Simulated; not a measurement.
Reactions of H$_{5}$NOSn, SMILES `[NH2][SnH2][OH]`.

Program: an electronic-structure code. Geometries: PBE0-D4/def2-TZVP. ΔE: electronic, gas phase. CCSD(T)/CBS is the MP2 limit (def2-TZVPP, def2-QZVPP) plus CCSD(T) − MP2 in def2-TZVPP, frozen cores. This one scheme is used for every species, atoms too. Functionals use def2-TZVPP. No spin–orbit coupling; open shells (•) take unrestricted orbitals. Spin–orbit coupling would lower the free atoms: a little for O; strongly for Sn. Elements past krypton have def2 core potentials. For Ge, Se, Sn outer-core shells are correlated without core-valence functions, so the limit isn't a true one: a few kJ/mol of doubt a bond, and 10 to 20 or more in all where bonds break to atoms. Scalar relativity is left out up to krypton. One conformer a species, not always the lowest.

| reaction | PBE0-D4 (kJ/mol) | CCSD(T)/CBS(def2) (kJ/mol) |
| --- | --- | --- |
| `[NH2][SnH2][OH]` + `CN[BH][GeH3]` → `C[NH][SnH2][OH]` + `N[BH][GeH3]` | 7 | 7 |
| `[NH2][SnH2][OH]` + H₂Se → `[OH][SnH2][SeH]` + NH₃ | -96 | -91 |
| `[NH2][SnH2][OH]` + HCl → `[NH2][SnH2][Cl]` + H₂O | -89 | -84 |
| `[NH2][SnH2][OH]` + `C#CO` → `C#C[O][SnH2][NH2]` + H₂O | -44 | -45 |
| `[NH2][SnH2][OH]` + `NBS` → `[NH2][SnH]([OH])[SH]` + `BN` | -7 | -13 |
| `[NH2][SnH2][OH]` → 5 H• + N• + O• + Sn• | 2323 | 2392 |
| `[NH2][SnH2][OH]` + H₂S → `[OH][SnH2][SH]` + NH₃ | -79 | -72 |
| `[NH2][SnH2][OH]` + NH₃ → `[NH2][SnH2][NH2]` + H₂O | 22 | 22 |

Largest T1 diagnostic: 0.014, for `C#C[O][SnH2][NH2]`.

Wall-clock times of runs on species here (2 to 12 atoms): PBE0-D4/def2-TZVPP single point (18 runs), 0.2 to 4.2 s each; PBE0-D4/def2-TZVP relaxation (18 runs), 0.6 s to 2.6 min each; MP2/def2-QZVPP single point (10 runs), 3.2 to 29 s each; PBE0-D4/def2-TZVP vibrational analysis (14 runs), 0.8 s to 2.2 min each. They ran on 2 to 4 threads of various AMD EPYC, Arm Neoverse and Intel Xeon processors (where recorded). Some hosts were shared with other jobs. The program was a development build.
